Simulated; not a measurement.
Hg4+, configuration [Xe] 4f14 5d7.5 6s0.5 (fractional occupations, a model configuration).

Method: Dirac Kohn-Sham, PBE, spin-unpolarised, spherical densities, finite nucleus; open shells fill j = l - 1/2 first; Fermi nuclear charge, rms radius 5.4648 fm; computed with a radial shooting solver on a logarithmic mesh with Libxc functionals.

Energy parts (hartree):
| part | energy |
|---|---|
| total | -19653.0016 |
| kinetic | 22657.1078 |
| electron-nucleus | -49422.2706 |
| Hartree | 7484.0136 |
| exchange-correlation | -371.8524 |

Orbitals (lengths in bohr, moments of r in powers of bohr; r(max) is where P^2 peaks; r(90%) holds 90 % of the orbital's charge):
orbital  occ.  eigenvalue (hartree)       <r^4>      <r^2>  r(90%)   r(max)  small-component weight
1s1/2       2             -3052.011   3.998e-07  0.0003810  0.0304  0.01022                9.25e-02
2s1/2       2             -542.1246  0.00005791   0.005741   0.109  0.05937                2.12e-02
2p1/2       2             -520.3849  0.00003430   0.004054  0.0950  0.04362                2.14e-02
2p3/2       4             -448.8132  0.00005385   0.005240   0.107  0.05111                1.89e-02
3s1/2       2             -130.1276    0.002101    0.03725   0.265   0.1670                7.12e-03
3p1/2       2             -120.2971    0.001827    0.03392   0.257   0.1558                7.06e-03
3p3/2       4             -104.4436    0.002546    0.04031   0.279   0.1709                6.36e-03
3d3/2       4             -88.10831    0.001682    0.03086   0.252   0.1330                6.24e-03
3d5/2       6             -84.71098    0.001859    0.03259   0.258   0.1372                6.05e-03
4s1/2       2             -30.13113     0.04681     0.1800   0.573   0.3762                2.42e-03
4p1/2       2             -25.90861     0.04975     0.1832   0.583   0.3742                2.33e-03
4p3/2       4             -22.08015     0.06860     0.2154   0.631   0.4052                2.06e-03
4d3/2       4             -15.16456     0.08108     0.2263   0.660   0.3976                1.86e-03
4d5/2       6             -14.45058     0.08932     0.2376   0.676   0.4071                1.79e-03
4f5/2       6              -5.55082      0.1529     0.2761   0.765   0.3643                1.42e-03
4f7/2       8              -5.39647      0.1618     0.2839   0.776   0.3688                1.39e-03
5s1/2       2              -6.25225       1.171     0.9022    1.28   0.8275                6.30e-04
5p1/2       2              -4.84657       1.604      1.042    1.39   0.8709                5.48e-04
5p3/2       4              -4.15682       2.288      1.243    1.52   0.9478                4.67e-04
5d3/2       4              -2.20535       6.192      1.961    1.95    1.111                3.01e-04
5d5/2     3.5              -2.12217       6.933      2.076    2.01    1.142                2.85e-04
6s1/2     0.5              -1.70924       34.18      4.912    2.98    1.923                1.32e-04

The highest occupied level is 6s1/2 at -46.511 eV. Summed over all electrons, <r^2> = 34.94 bohr^2, which gives a Langevin (diamagnetic) susceptibility term of -27.7 x 10^-6 cm^3/mol.

The calculation behind this needed 0.23 s on one thread (processor not recorded).
